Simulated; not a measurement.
Results of a calculation; reference values are marked as such.
Ionisation ladder of europium, from Eu XXIII to Eu XLIV. Each ion is in the ground configuration listed by NIST, and IE = E(next ion) - E(this ion). Level of theory: scalar-relativistic Kohn-Sham, exchange-only LDA, spin-polarised, spherical densities, point nucleus; open shells are filled with parallel spins first (spin-orbit coupling, left out, can overturn this in heavy ions) (a radial shooting solver on a logarithmic mesh with Libxc functionals).

[
 {"species": "Eu XXIII", "configuration": "[Kr] 4d5", "IE, Delta-SCF (eV)": "713.98", "-e(HOMO) (eV)": "694.73", "HOMO": "4d up", "<r> HOMO (bohr)": "0.567", "IE, NIST (eV)": "709", "kind": "theory", "error (eV)": "+5.0"},
 {"species": "Eu XXIV", "configuration": "[Kr] 4d4", "IE, Delta-SCF (eV)": "753.37", "-e(HOMO) (eV)": "733.87", "HOMO": "4d up", "<r> HOMO (bohr)": "0.561", "IE, NIST (eV)": "755", "kind": "theory", "error (eV)": "-1.6"},
 {"species": "Eu XXV", "configuration": "[Kr] 4d3", "IE, Delta-SCF (eV)": "793.27", "-e(HOMO) (eV)": "773.53", "HOMO": "4d up", "<r> HOMO (bohr)": "0.555", "IE, NIST (eV)": "795", "kind": "theory", "error (eV)": "-1.7"},
 {"species": "Eu XXVI", "configuration": "[Kr] 4d2", "IE, Delta-SCF (eV)": "833.63", "-e(HOMO) (eV)": "813.68", "HOMO": "4d up", "<r> HOMO (bohr)": "0.549", "IE, NIST (eV)": "838", "kind": "theory", "error (eV)": "-4.4"},
 {"species": "Eu XXVII", "configuration": "[Kr] 4d1", "IE, Delta-SCF (eV)": "874.40", "-e(HOMO) (eV)": "854.26", "HOMO": "4d up", "<r> HOMO (bohr)": "0.543", "IE, NIST (eV)": "879", "kind": "theory", "error (eV)": "-4.6"},
 {"species": "Eu XXVIII", "configuration": "[Kr]", "IE, Delta-SCF (eV)": "1048.0", "-e(HOMO) (eV)": "1027.7", "HOMO": "4p", "<r> HOMO (bohr)": "0.531", "IE, NIST (eV)": "1037", "kind": "theory", "error (eV)": "+11.0"},
 {"species": "Eu XXIX", "configuration": "[Ar] 3d10 4s2 4p5", "IE, Delta-SCF (eV)": "1089.4", "-e(HOMO) (eV)": "1069.2", "HOMO": "4p down", "<r> HOMO (bohr)": "0.527", "IE, NIST (eV)": "1078", "kind": "theory", "error (eV)": "+11.4"},
 {"species": "Eu XXX", "configuration": "[Ar] 3d10 4s2 4p4", "IE, Delta-SCF (eV)": "1130.5", "-e(HOMO) (eV)": "1110.6", "HOMO": "4p down", "<r> HOMO (bohr)": "0.523", "IE, NIST (eV)": "1124", "kind": "theory", "error (eV)": "+6.5"},
 {"species": "Eu XXXI", "configuration": "[Ar] 3d10 4s2 4p3", "IE, Delta-SCF (eV)": "1183.9", "-e(HOMO) (eV)": "1162.9", "HOMO": "4p up", "<r> HOMO (bohr)": "0.519", "IE, NIST (eV)": "1167", "kind": "theory", "error (eV)": "+16.9"},
 {"species": "Eu XXXII", "configuration": "[Ar] 3d10 4s2 4p2", "IE, Delta-SCF (eV)": "1226.8", "-e(HOMO) (eV)": "1205.8", "HOMO": "4p up", "<r> HOMO (bohr)": "0.516", "IE, NIST (eV)": "1249", "kind": "theory", "error (eV)": "-22.2"},
 {"species": "Eu XXXIII", "configuration": "[Ar] 3d10 4s2 4p1", "IE, Delta-SCF (eV)": "1269.3", "-e(HOMO) (eV)": "1248.7", "HOMO": "4p up", "<r> HOMO (bohr)": "0.512", "IE, NIST (eV)": "1296", "kind": "theory", "error (eV)": "-26.7"},
 {"species": "Eu XXXIV", "configuration": "[Ar] 3d10 4s2", "IE, Delta-SCF (eV)": "1411.6", "-e(HOMO) (eV)": "1391.7", "HOMO": "4s", "<r> HOMO (bohr)": "0.497", "IE, NIST (eV)": "1406", "kind": "theory", "error (eV)": "+5.6"},
 {"species": "Eu XXXV", "configuration": "[Ar] 3d10 4s1", "IE, Delta-SCF (eV)": "1460.3", "-e(HOMO) (eV)": "1440.2", "HOMO": "4s up", "<r> HOMO (bohr)": "0.494", "IE, NIST (eV)": "1456.1", "kind": "semi-emp.", "error (eV)": "+4.2"},
 {"species": "Eu XXXVI", "configuration": "[Ar] 3d10", "IE, Delta-SCF (eV)": "2503.1", "-e(HOMO) (eV)": "2454.1", "HOMO": "3d", "<r> HOMO (bohr)": "0.219", "IE, NIST (eV)": "2495", "kind": "theory", "error (eV)": "+8.1"},
 {"species": "Eu XXXVII", "configuration": "[Ar] 3d9", "IE, Delta-SCF (eV)": "2603.8", "-e(HOMO) (eV)": "2554.3", "HOMO": "3d down", "<r> HOMO (bohr)": "0.217", "IE, NIST (eV)": "2591", "kind": "theory", "error (eV)": "+12.8"},
 {"species": "Eu XXXVIII", "configuration": "[Ar] 3d8", "IE, Delta-SCF (eV)": "2705.7", "-e(HOMO) (eV)": "2655.6", "HOMO": "3d down", "<r> HOMO (bohr)": "0.215", "IE, NIST (eV)": "2697", "kind": "theory", "error (eV)": "+8.7"},
 {"species": "Eu XXXIX", "configuration": "[Ar] 3d7", "IE, Delta-SCF (eV)": "2808.5", "-e(HOMO) (eV)": "2758.0", "HOMO": "3d down", "<r> HOMO (bohr)": "0.213", "IE, NIST (eV)": "2807", "kind": "theory", "error (eV)": "+1.5"},
 {"species": "Eu XL", "configuration": "[Ar] 3d6", "IE, Delta-SCF (eV)": "2912.3", "-e(HOMO) (eV)": "2861.4", "HOMO": "3d down", "<r> HOMO (bohr)": "0.211", "IE, NIST (eV)": "2914", "kind": "theory", "error (eV)": "-1.7"},
 {"species": "Eu XLI", "configuration": "[Ar] 3d5", "IE, Delta-SCF (eV)": "3047.4", "-e(HOMO) (eV)": "2994.5", "HOMO": "3d up", "<r> HOMO (bohr)": "0.208", "IE, NIST (eV)": "3022", "kind": "theory", "error (eV)": "+25.4"},
 {"species": "Eu XLII", "configuration": "[Ar] 3d4", "IE, Delta-SCF (eV)": "3156.2", "-e(HOMO) (eV)": "3102.8", "HOMO": "3d up", "<r> HOMO (bohr)": "0.206", "IE, NIST (eV)": "3168", "kind": "theory", "error (eV)": "-11.8"},
 {"species": "Eu XLIII", "configuration": "[Ar] 3d3", "IE, Delta-SCF (eV)": "3266.2", "-e(HOMO) (eV)": "3212.2", "HOMO": "3d up", "<r> HOMO (bohr)": "0.204", "IE, NIST (eV)": "3279", "kind": "theory", "error (eV)": "-12.8"},
 {"species": "Eu XLIV", "configuration": "[Ar] 3d2", "IE, Delta-SCF (eV)": "3377.0", "-e(HOMO) (eV)": "3322.6", "HOMO": "3d up", "<r> HOMO (bohr)": "0.203", "IE, NIST (eV)": "3398", "kind": "theory", "error (eV)": "-21.0"}
]

Reference values: NIST Atomic Spectra Database (exp. = measured, semi-emp. = semi-empirical, theory = theoretical value adopted there). The ionisation energy per charge of the ion left behind rises most, in proportion, at Eu XXXVI ([Ar] 3d10), from 41.723 to 69.529 eV. Open shells are spherical and high-spin; term and fine-structure splittings are not resolved. Spin-orbit splitting is averaged out at the scalar-relativistic level.

Cost: 23 timed runs behind this needed 0.11 to 0.19 s of wall time each (median 0.16 s), on one thread (processor not recorded).
